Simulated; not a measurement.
Name a neutral molecule of C, N, Si and H with HOMO–LUMO gap (PBE0/def2-TZVPP) between 5.50 and 5.80 eV and size of the dipole moment (PBE/def2-TZVPP) between 1.45 and 1.75 D (PBE0-D4/def2-TZVP geometry).

`[SiH3][SiH]1C=N1` (5.68 eV, 1.62 D); `C=C1N[SiH2]1` (5.60 eV, 1.51 D); `C=C[SiH]1CN1` (5.65 eV, 1.73 D); `C[SiH2][SiH]1C=N1` (5.63 eV, 1.46 D); `CC1=N[SiH2][SiH2]1` (5.77 eV, 1.51 D); `C1=N[SiH2]C[SiH2]1` (5.59 eV, 1.71 D). Other molecules can fit too; these were computed, each in one conformer that needn't be the lowest.

Wall-clock times of runs on species here: PBE0-D4/def2-TZVP vibrational analysis (2 runs), 2 to 2.5 min each. They ran on 2 threads of Arm Neoverse V1. Shared hosts; development build.
